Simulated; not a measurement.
A single point on CH5O2Si (`C[SiH]([O])O`) radical.

```yaml
crystal:
  periodic: [false, false, false]
  atoms:
    - {symbol: C, position_ang: [0.244356, 1.230468, -0.090278]}
    - {symbol: Si, position_ang: [-0.272069, -0.516141, 0.245179]}
    - {symbol: O, position_ang: [0.027694, -0.967482, 1.805052]}
    - {symbol: O, position_ang: [0.447190, -1.433417, -0.906313]}
    - {symbol: H, position_ang: [-0.251138, 1.915089, 0.599469]}
    - {symbol: H, position_ang: [-0.014581, 1.504557, -1.115110]}
    - {symbol: H, position_ang: [1.325009, 1.334108, 0.027468]}
    - {symbol: H, position_ang: [-1.754218, -0.729272, 0.277110]}
    - {symbol: H, position_ang: [0.336356, -2.384209, -0.859574]}
basis:
  gaussian: {orbitals: def2-TZVPP}
magnetization: {spin_polarized: true, initial_magnetization: 1}
hamiltonian: {xc: pbe}
correlation: {method: rpa}
```

```sh
$ dft run in.yaml --threads 4 --pin off --events-out ev --progress --plain --max-ram 10444MiB
```

Shortened log:

```
Functional definition: PBE
1211 factors; integrals over basis functions are off by at most 1.0e-3 eV
mean field evaluation 1: about -13067.0127 eV, gradient 6.6e1 eV
mean field evaluation 2: about -13067.0052 eV, gradient 6.6e1 eV
mean field evaluation 4: about -13076.2177 eV, gradient 3.8e1 eV
mean field evaluation 8: about -13083.3992 eV, gradient 9.9e-1 eV
mean field evaluation 16: about -13083.4046 eV, gradient 2.2e-3 eV
mean field -13083.40462376 eV, -480.8062516729 hartree, gradient 3.2e-6 eV, S^2 0.753340; 6 other end points of the search recorded, 0 dependent functions left out
8 core orbitals not correlated: weight in the atoms' cores, before any rotation towards them, 1.000 or more for the frozen orbitals, at most 0.000 for the correlated occupied ones
reference -13048.39358953 eV, -479.5196198966 hartree; 13, 12 occupied and 184, 185 virtual orbitals, 1211 factors
Total energy: -13081.75757801 eV, -480.7457238582 hartree
```

Run time 7.5 s (4 threads of an AMD EPYC 7B13 on a shared host); peak host memory 0.59 GiB.
